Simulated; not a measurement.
Geometry (Å), basis def2-SVPD:
```xyz
3

Zr    -0.11280    -0.20715    -0.17931
O      1.39873     0.73811    -0.50866
O     -0.83475     0.29765     1.40520
```

Output of a run of the program:

```
WARN dft: RAYON_NUM_THREADS=1 ignored (pool sized by the plan → 1); use --threads N
Functional definition: HF
integrals: 0.11 GiB planned
761 factors; integrals over basis functions are off by at most 3.7e-4 eV
mean field: 0.19 GiB planned
mean field evaluation 1: about -5332.9266 eV, gradient 3.3e1 eV
mean field evaluation 2: about -5332.9395 eV, gradient 3.3e1 eV
mean field evaluation 4: about -5338.6227 eV, gradient 2.3e0 eV
mean field evaluation 8: about -5338.8290 eV, gradient 2.0e-1 eV
mean field evaluation 16: about -5334.3606 eV, gradient 1.9e1 eV
mean field evaluation 32: about -5338.8020 eV, gradient 3.9e-1 eV
mean field evaluation 64: about -5336.9787 eV, gradient 2.7e-1 eV
mean field evaluation 96: about -5336.3525 eV, gradient 3.4e0 eV
mean field evaluation 128: about -5336.8049 eV, gradient 4.3e-1 eV
mean field evaluation 160: about -5336.9751 eV, gradient 6.0e-3 eV
mean field evaluation 192: about -5337.2313 eV, gradient 8.6e-2 eV
mean field evaluation 224: about -5335.7670 eV, gradient 1.7e-1 eV
mean field evaluation 256: about -5334.4299 eV, gradient 1.5e1 eV
mean field evaluation 288: about -5335.8036 eV, gradient 5.5e-2 eV
mean field evaluation 320: about -5335.7386 eV, gradient 4.0e-1 eV
mean field evaluation 352: about -5335.0535 eV, gradient 3.6e0 eV
mean field evaluation 384: about -5335.8997 eV, gradient 1.7e-2 eV
mean field evaluation 416: about -5335.5984 eV, gradient 1.6e-1 eV
mean field evaluation 448: about -5336.7896 eV, gradient 3.9e-2 eV
mean field evaluation 480: about -5335.8223 eV, gradient 1.7e-3 eV
mean field evaluation 512: about -5335.8087 eV, gradient 2.1e-1 eV
mean field evaluation 544: about -5335.8000 eV, gradient 1.4e0 eV
mean field evaluation 576: about -5335.8638 eV, gradient 2.1e-4 eV
mean field -5338.83165317 eV, -196.1984444639 hartree, gradient 1.6e-6 eV, S^2 0.755974; 22 other end points of the search recorded, 0 dependent functions left out
determinant -5338.83165317 eV, -196.1984444639 hartree, with singles and doubles -5352.67376677 eV, -196.7071327560 hartree
determinant -5337.23185901 eV, -196.1396531131 hartree, with singles and doubles -5351.14699236 eV, -196.6510248316 hartree
determinant -5337.02469109 eV, -196.1320398323 hartree, with singles and doubles -5349.52365459 eV, -196.5913682689 hartree
determinant -5336.97507824 eV, -196.1302165935 hartree, with singles and doubles -5349.72724552 eV, -196.5988500975 hartree
determinant -5336.94533995 eV, -196.1291237317 hartree, with singles and doubles -5350.24480337 eV, -196.6178699977 hartree
determinant -5336.78958160 eV, -196.1233997178 hartree, with singles and doubles -5350.73672299 eV, -196.6359477101 hartree
determinant -5336.75183255 eV, -196.1220124657 hartree, with singles and doubles -5349.48984697 eV, -196.5901258617 hartree
determinant -5336.74704430 eV, -196.1218365008 hartree, with singles and doubles -5350.38798836 eV, -196.6231319491 hartree
determinant -5336.09870546 eV, -196.0980104881 hartree, with singles and doubles -5349.03681413 eV, -196.5734772119 hartree
determinant -5336.02318219 eV, -196.0952350591 hartree, with singles and doubles -5348.69179898 eV, -196.5607981392 hartree
determinant -5335.89974574 eV, -196.0906988533 hartree, with singles and doubles -5349.89160542 eV, -196.6048902126 hartree
determinant -5335.86377507 eV, -196.0893769555 hartree, with singles and doubles -5349.20875243 eV, -196.5797958281 hartree
determinant -5335.82225429 eV, -196.0878510949 hartree, with singles and doubles -5348.50538848 eV, -196.5539476795 hartree
determinant -5335.80364033 eV, -196.0871670444 hartree, with singles and doubles -5349.43123240 eV, -196.5879718158 hartree
determinant -5335.76711503 eV, -196.0858247644 hartree, with singles and doubles -5349.57170574 eV, -196.5931341159 hartree
determinant -5335.76670591 eV, -196.0858097298 hartree, with singles and doubles -5349.20542124 eV, -196.5796734091 hartree
determinant -5335.70606203 eV, -196.0835811083 hartree, with singles and doubles -5348.36009326 eV, -196.5486081785 hartree
determinant -5335.60134165 eV, -196.0797327050 hartree, with singles and doubles -5348.85272941 eV, -196.5667122234 hartree
6 core orbitals not correlated
reference -5338.83165317 eV, -196.1984444639 hartree; 9, 8 occupied and 65, 66 virtual orbitals, 761 factors
densities: 0.59 GiB planned
second order -14.66356278 eV of doubles, -0.00000000 eV of singles
coupled cluster: 0.44 GiB planned
cycle   1  -13.84756135 eV  change   -5.4e-3 eV  update   4.5e-3
cycle   2  -13.84213208 eV  change    5.4e-3 eV  update   3.5e-3
cycle   3  -13.84279759 eV  change   -6.7e-4 eV  update   2.4e-3
cycle   4  -13.84526259 eV  change   -2.5e-3 eV  update   6.0e-4
cycle   5  -13.84677008 eV  change   -1.5e-3 eV  update   2.9e-4
cycle   6  -13.84636447 eV  change    4.1e-4 eV  update   1.4e-4
cycle   7  -13.84640814 eV  change   -4.4e-5 eV  update   8.3e-5
cycle   8  -13.84637275 eV  change    3.5e-5 eV  update   2.7e-5
cycle   9  -13.84636639 eV  change    6.4e-6 eV  update   1.4e-5
cycle  10  -13.84635393 eV  change    1.2e-5 eV  update   5.0e-6
cycle  11  -13.84635865 eV  change   -4.7e-6 eV  update   3.7e-6
cycle  12  -13.84635643 eV  change    2.2e-6 eV  update   2.1e-6
cycle  13  -13.84635718 eV  change   -7.5e-7 eV  update   8.9e-7
perturbative correction -0.80335855 eV, -0.0295228822 hartree
the calculation of the forces begins
Total energy: -5353.48136890 eV, -196.7368115871 hartree
Atom 0 at    -0.112796    -0.207152    -0.179308 Å, force    -0.414781    -0.761754    -0.659363 eV/Å
Atom 1 at     1.398728     0.738110    -0.508659 Å, force     0.852828     0.508162    -0.223392 eV/Å
Atom 2 at    -0.834747     0.297651     1.405198 Å, force    -0.438047     0.253592     0.882755 eV/Å
Dipole moment:    -0.205550    -0.377496    -0.326755 e Å
```

**Question.** Write an input that produces this run.

**Answer.** This is not unique; one that fits is 
Input:
```yaml
crystal:
  periodic: [false, false, false]
  atoms:
    - {symbol: Zr, position_ang: [-0.11279626, -0.20715239, -0.17930792]}
    - {symbol: O, position_ang: [1.39872802, 0.73811048, -0.50865874]}
    - {symbol: O, position_ang: [-0.83474674, 0.29765149, 1.40519833]}
basis:
  gaussian:
    orbitals: def2-SVPD
total_charge: -1
magnetization: {spin_polarized: true, initial_magnetization: 1}
correlation: {method: ccsd_t, electrons: outside_noble_gas}
output: {forces: true}
```
